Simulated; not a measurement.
All-electron atom: Te V in [Kr] 4d9 5s2 4f1 (not the ground configuration). All-electron calculation, scalar-relativistic Kohn-Sham, PBE, spin-polarised, spherical densities, point nucleus; open shells are filled with parallel spins first (spin-orbit coupling, left out, can overturn this in heavy ions). Program: a radial shooting solver on a logarithmic mesh with Libxc functionals.

Radial electron density D(r) = 4 pi r^2 rho(r):

r (bohr)  D(r) (e/bohr)    spin D(r)
0.001115          2.197  -0.00000970
0.001287          2.817   -0.0000124
0.001475          3.552   -0.0000157
0.001703          4.527   -0.0000199
0.001967          5.749   -0.0000253
0.002272          7.268   -0.0000320
0.002603          9.030   -0.0000397
0.003006          11.30   -0.0000497
0.003472          14.05   -0.0000618
0.004009          17.34   -0.0000763
0.004593          20.98   -0.0000924
0.005305          25.43    -0.000112
0.006127          30.48    -0.000135
0.007075          36.05    -0.000161
0.008106          41.66    -0.000188
0.009362          47.77    -0.000220
0.01081           53.71    -0.000254
0.01249           59.10    -0.000291
0.01431           63.24    -0.000328
0.01652           66.22    -0.000368
0.01908           67.43    -0.000405
0.02204           66.79    -0.000423
0.02545           64.64    -0.000382
0.02916           61.89    -0.000209
0.03367           59.35     0.000303
0.03889           58.53      0.00152
0.04491           60.55      0.00414
0.05145           65.40      0.00895
0.05942           72.88       0.0183
0.06862           80.70       0.0344
0.07925           86.03       0.0605
0.0908            86.54       0.0972
0.1049            81.63        0.150
0.1211            72.98        0.216
0.1399            64.66        0.287
0.1602            60.94        0.345
0.1851            63.00        0.376
0.2137            68.73        0.355
0.2468            72.40        0.276
0.2828            69.17        0.168
0.3266            57.67       0.0702
0.3771            42.08       0.0656
0.4356            29.11        0.218
0.503             23.17        0.540
0.5763            23.44        0.939
0.6656            25.74         1.34
0.7686            25.81         1.58
0.8877            22.25         1.59
1.017             16.88         1.42
1.175             11.29         1.15
1.356             7.120        0.869
1.567             4.503        0.651
1.795             2.982        0.507
2.073             1.894        0.399
2.394             1.114        0.309
2.765            0.5863        0.225
3.167            0.2892        0.153
3.658            0.1256       0.0885
4.224           0.05023       0.0430
4.879           0.01772       0.0168
5.589          0.005485      0.00539
6.455          0.001204      0.00120
7.455         0.0001868     0.000187

D(r) has 4 maxima, at r = 0.0195, 0.0859, 0.249, 0.721 bohr, and minima at 0.0380, 0.164, 0.532 bohr, inside which lie 1.98, 11.19, 29.02 electrons.

The calculation behind this took 0.22 s of wall time on one thread (processor not recorded).
